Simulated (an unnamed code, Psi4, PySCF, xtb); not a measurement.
Complex: GeH4 (SMILES [GeH4]) (first 5 atoms) with H4OSi (SMILES O[SiH3]); geometry from B3LYP-D3(BJ)/def2-TZVP, rigid monomers moved along the line of their centres of mass till Ge1···O6 is 3.73 Å.
(charge 0, multiplicity 1):
```csv
atom,x (Å),y (Å),z (Å)
Ge,0.3934,-0.3922,0.4431
H,-0.9029,-1.1927,0.6254
H,1.3711,-0.7001,1.5841
H,0.0843,1.1101,0.4010
H,1.0438,-0.8014,-0.8926
O,-1.0203,0.5361,3.7641
Si,-0.2469,0.4203,5.2224
H,-1.9222,0.8641,3.7430
H,-0.1362,1.7439,5.8833
H,1.0962,-0.1088,4.9201
H,-0.9612,-0.4980,6.1429
```

Monomers are frozen at their geometry in the pair; levels with a basis set take the counterpoise correction. Rows marked so take none.

Frozen-core correlation. Filled d and f shells under p-block atoms count as core. Rows in 6-31G*, STO-3G carry no dispersion term and start afresh at each structure (6-31G* with six Cartesian d functions); the Pople sets are all-electron and without relativity. MP2/6-31G* freezes PySCF's default core, which leaves 3d correlated.

Run with the unnamed code with Gaussian orbitals; Psi4 for SAPT; PySCF for 6-31G* rows, STO-3G rows, the dispersion terms; xtb for the GFN methods. Values without a source in brackets are computed.

```
level                           interaction energy (meV)
------------------------------  ------------------------
GFN1-xTB                                          -240.2
HF/STO-3G (no counterpoise)                        -19.4
PBE-D3(BJ)/def2-TZVPPD                             -61.0
PBE-D4/def2-TZVPPD                                 -66.1
B3LYP/6-31G* (no counterpoise)                     -47.2
PBE0/def2-TZVPPD                                   -27.3
MP2/6-31G*                                         -23.5
SCS-MP2/def2-TZVPPD                                -42.5
SAPT0/aug-cc-pVDZ                             (withheld)
```

**Question.** Fill in the missing entries.

**Answer.** 
- SAPT0/aug-cc-pVDZ, interaction energy (meV): -58.1
